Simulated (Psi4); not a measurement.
Intended: C5H12B (SMILES [CH2]B(CC)CC), doublet, at a GFN2-xTB geometry, Psi4 with CCSD/STO-3G.

Here is a job for Psi4.
```
memory 2 GB

molecule mol {
0 4
  C     0.104090    0.618832   -1.643246
  B    -0.036732    0.386087   -0.176444
  C     1.170714   -0.052867    0.768688
  C     2.475888   -0.451678    0.082724
  C    -1.475183    0.549100    0.517368
  C    -2.264545   -0.751070    0.319084
  H     1.021739    0.925032   -2.120996
  H    -0.715777    0.526620   -2.339426
  H     0.855024   -0.872370    1.420101
  H     1.371382    0.787438    1.442632
  H     2.317803   -1.301654   -0.577361
  H     2.866343    0.371958   -0.510339
  H     3.231856   -0.727673    0.816962
  H    -1.391054    0.744771    1.587367
  H    -2.052474    1.368411    0.085691
  H    -2.390189   -0.967764   -0.739213
  H    -1.744730   -1.589281    0.777592
  H    -3.252049   -0.669828    0.771508
}

set basis sto-3g
set reference uhf

energy('ccsd')
print_variables()
```

The log (banner, timings and long lists left out):

```
   => Loading Basis Set <=

    Name: STO-3G
    Role: ORBITAL
    Keyword: BASIS

         ---------------------------------------------------------
                                   SCF
               by Justin Turney, Rob Parrish, Andy Simmonett
                          and Daniel G. A. Smith
                              UHF Reference
         ---------------------------------------------------------

  ==> Geometry <==

    Molecular point group: c1
    Full point group: C1

    Geometry (in Angstrom), charge = 0, multiplicity = 4:

       Center              X                  Y                   Z               Mass
    ------------   -----------------  -----------------  -----------------  -----------------
         C            0.105943471659     0.597376453770    -1.633766422832    12.000000000000
         B           -0.034878528341     0.364631453770    -0.166964422832    11.009305360000
         C            1.172567471659    -0.074322546230     0.778167577168    12.000000000000
         C            2.477741471659    -0.473133546230     0.092203577168    12.000000000000
         C           -1.473329528341     0.527644453770     0.526847577168    12.000000000000
         C           -2.262691528341    -0.772525546230     0.328563577168    12.000000000000
         H            1.023592471659     0.903576453770    -2.111516422832     1.007825032230
         H           -0.713923528341     0.505164453770    -2.329946422832     1.007825032230
         H            0.856877471659    -0.893825546230     1.429580577168     1.007825032230
         H            1.373235471659     0.765982453770     1.452111577168     1.007825032230
         H            2.319656471659    -1.323109546230    -0.567881422832     1.007825032230
         H            2.868196471659     0.350502453770    -0.500859422832     1.007825032230
         H            3.233709471659    -0.749128546230     0.826441577168     1.007825032230
         H           -1.389200528341     0.723315453770     1.596846577168     1.007825032230
         H           -2.050620528341     1.346955453770     0.095170577168     1.007825032230
         H           -2.388335528341    -0.989219546230    -0.729733422832     1.007825032230
         H           -1.742876528341    -1.610736546230     0.787071577168     1.007825032230
         H           -3.250195528341    -0.691283546230     0.780987577168     1.007825032230

  Running in c1 symmetry.

[...]
  @UHF Final Energy:  -218.08462938745299
    Total Energy =                       -218.0846293874529920
[...]
             21  18         0.0118580110
             21  16        -0.0107244185
             21   7         0.0102776233

    Largest TIJAB Amplitudes:
     24  21   2   1         0.0045408260
     15  12  10   0         0.0041702035
     19  14  14   6         0.0041081022
     15  11   9   2         0.0040855011
     22  18  16  15         0.0040011261
     19  14  14   7        -0.0039180287
     12  11   1   0        -0.0038236833
     24  22  15   6         0.0037536701
     24  11   2   1         0.0035248453
     24  21  15  10        -0.0035170311

    Largest Tijab Amplitudes:
     18  14   9   0        -0.0171860819
     21  11   4   0        -0.0130699169
     15  12   3   0         0.0095390973
     21  12   3   0         0.0093086010
     21  13   5   0         0.0092426071
     21  18  14   0        -0.0085204952
     21  14   3   0        -0.0083265681
     21  20   2   0         0.0081676725
     21  18   9   0         0.0080807435
     21  19  10   0         0.0080787810

    Largest TIjAb Amplitudes:
     19  18   6   9        -0.0345022561
     17  16   1   4         0.0302200028
     12  11   1   4         0.0289651223
     19  18   7   9         0.0267710869
     17  11  10   4         0.0260282484
     24  10   3   1         0.0257754028
     24  21  16   1         0.0256318099
     24  20   3   1         0.0248844729
     21  21   0   0        -0.0234521915
     12  16  10   4         0.0228294474

    SCF energy       (wfn)                    = -218.084629387452992
    Reference energy (file100)                = -218.084629387453958

    Opposite-spin MP2 correlation energy      =   -0.239725886130629
    Same-spin MP2 correlation energy          =   -0.031382888089708
    Singles MP2 correlation energy            =   -0.000000000000000
    MP2 correlation energy                    =   -0.271108774220337
      * MP2 total energy                      = -218.355738161674282

    Opposite-spin CCSD correlation energy     =   -0.339706312758114
    Same-spin CCSD correlation energy         =   -0.029170980709188
    Singles CCSD correlation energy           =   -0.000000000000000
    CCSD correlation energy                   =   -0.368877293467303
      * CCSD total energy                     = -218.453506680921265

  Variable Map:
  ----------------------------------------------------------------------------
[...]
  Array Variable Map:
  ----------------------------------------------------------------------------
[...]
[...]
```

Problem. Diagnose this run.

Solution. The multiplicity was typed as 4. The run ends without an error, but with the wrong result: -218.45351 Eh against -218.74478 Eh for the correct input (182.8 kcal/mol). Signs: <S^2> 3.76 in place of 0.76. Mend: 0 2.
```diff
 molecule mol {
-0 4
+0 2
```
